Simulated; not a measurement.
Input (CAM-B3LYP/def2-TZVPD):

Input:
```yaml
crystal:
  periodic: [false, false, false]
  atoms:
    - {symbol: Si, position_ang: [-0.01747651, 0.01787335, 0.74815160]}
    - {symbol: Cl, position_ang: [1.14481131, 1.35055980, -0.31392892]}
    - {symbol: Cl, position_ang: [-1.13041889, -1.36527904, -0.30219592]}
basis:
  gaussian:
    orbitals: def2-TZVPD
hamiltonian:
  xc: {name: CAM-B3LYP}
total_charge: -1
magnetization: {spin_polarized: true, initial_magnetization: 1}
```

End of the output:

```
integrals: 0.07 GiB planned
876 factors; their error is unknown
integrals: 0.11 GiB planned
219 factors; integrals over basis functions are off by at most 1.9e-4 eV
mean field: 0.86 GiB planned
mean field evaluation 1: about -32926.5229 eV, gradient 1.0e1 eV
mean field evaluation 2: about -32926.9289 eV, gradient 8.4e0 eV
mean field evaluation 4: about -32927.2399 eV, gradient 3.2e-1 eV
mean field evaluation 8: about -32927.2917 eV, gradient 8.4e-2 eV
mean field evaluation 16: about -32927.2918 eV, gradient 1.3e-4 eV
mean field -32927.29176390 eV, -1210.0556534035 hartree, gradient 4.8e-5 eV, S^2 0.761604; 0 other end points of the search recorded, 0 dependent functions left out
reference -32927.29186635 eV, -1210.0556571683 hartree; 25, 24 occupied and 110, 111 virtual orbitals, 876 factors
Total energy: -32927.29186635 eV, -1210.0556571683 hartree
```

This state (charge -1, doublet) is run at the relaxed geometry of the species with charge 0 and multiplicity 3.
